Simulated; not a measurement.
C2H5InO, one more setting.

```yaml
crystal:
  periodic: [false, false, false]
  atoms:
    - {symbol: C, position_ang: [0.059739, 1.148229, -0.620978]}
    - {symbol: C, position_ang: [0.621071, -0.001125, -1.012050]}
    - {symbol: In, position_ang: [-0.593921, -1.938070, -1.000194]}
    - {symbol: O, position_ang: [-0.317766, -1.228149, 1.509125]}
    - {symbol: H, position_ang: [0.560917, 2.116760, -0.660611]}
    - {symbol: H, position_ang: [-0.969987, 1.196356, -0.255244]}
    - {symbol: H, position_ang: [1.646039, 0.083746, -1.385168]}
    - {symbol: H, position_ang: [-0.980867, -1.042865, 2.178728]}
    - {symbol: H, position_ang: [0.063274, -0.381182, 1.229191]}
basis:
  gaussian: {orbitals: def2-TZVPP, fitting: {mean_field: cc-pVTZ-jkfit}, nuclear_model: gaussian}
hamiltonian: {xc: {name: PBE0-DH}}
accuracy: high
output: {forces: true}
```

```sh
$ dft run in.yaml --threads 2 --pin off --events-out ev --progress --plain --max-ram 4352MiB
```

Shortened log:

```
Functional definition: PBE0-DH
Error: <dir> the basis set cc-pVTZ-JKFIT has no functions for In
```
